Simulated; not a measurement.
`C[CH](Cl)[ZnH]` + `OC(F)F` → `FC(F)[O][ZnH]` + `CCCl`  (ligand exchange at a Zn–C bond)

Program: an electronic-structure code. Geometries: PBE0-D4/def2-TZVP. ΔE: electronic, gas phase. CBS: MP2 limit from def2 TZ/QZ plus the TZ coupled-cluster correction, frozen cores. Scalar relativity is left out up to krypton. One conformer a species, not always the lowest.

```
         species  SCS-MP2/def2-TZVPP energy (Eh)
`C[CH](Cl)[ZnH]`                     -2316.96061
        `OC(F)F`                      -313.80201
 `FC(F)[O][ZnH]`                     -2092.06188
          `CCCl`                      -538.74218
```

Problem. Work out ΔE.

Solution. ΔE = (-2092.06188) + (-538.74218) − (-2316.96061) − (-313.80201) = -0.04144 Eh = -108.8 kJ/mol. CCSD(T)/CBS gives -104.4 kJ/mol.

Largest T1 diagnostic among the species: 0.015.

From PBE to PBE0 (25 % exact exchange), in def2-TZVPP and without D4, ΔE moves by −3.5 kJ/mol. In def2-TZVPP, CCSD(T) changes the Hartree–Fock value by +19.8 kJ/mol (the triples alone add +3.2 kJ/mol) and MP2 changes it by +21.5 kJ/mol.

Wall times of runs on species here (6 to 9 atoms): PBE0-D4/def2-TZVPP single point (4 runs), 1.4 to 4.7 s each; PBE0-D4/def2-TZVP vibrational analysis (3 runs), 39 s to 2.5 min each. They ran on 2 to 4 threads of Arm Neoverse N1 or Arm Neoverse V1 (where recorded). Some hosts were shared, and the program was a development build.
